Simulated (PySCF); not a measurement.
# Rn⁺ (radon, charge +1) across methods

[Xe] 4f14 5d10 6s2 6p5, 2P determinant. All numbers are calculated (PySCF 2.14, the spin-free X2C one-electron Hamiltonian (Gaussian nucleus), in aug-cc-pwCVTZ-DK3 with one added diffuse shell each of s, d, f type (12s10p9d6f1g, 138 functions)).

```csv
method,E (hartree),mean ε 6s β (eV),mean ε 6p α (eV),mean ε 6p β (eV),Σ⟨r²⟩ (bohr²),⟨S²⟩
r2SCAN,-23559.36,-30.675,-16.751,-15.916,64.64,0.755
PBE0,-23559.19,-32.062,-17.648,-16.862,64.64,0.753
PBE,-23559.58,-30.206,-16.321,-15.611,64.77,0.753
LDA,-23545.54,-30.584,-16.477,-15.818,64.68,0.751
UHF,-23552.78457,-36.388,-20.667,-19.586,65.12,0.759
```

Spin-orbit coupling, absent here, splits the open shell strongly.
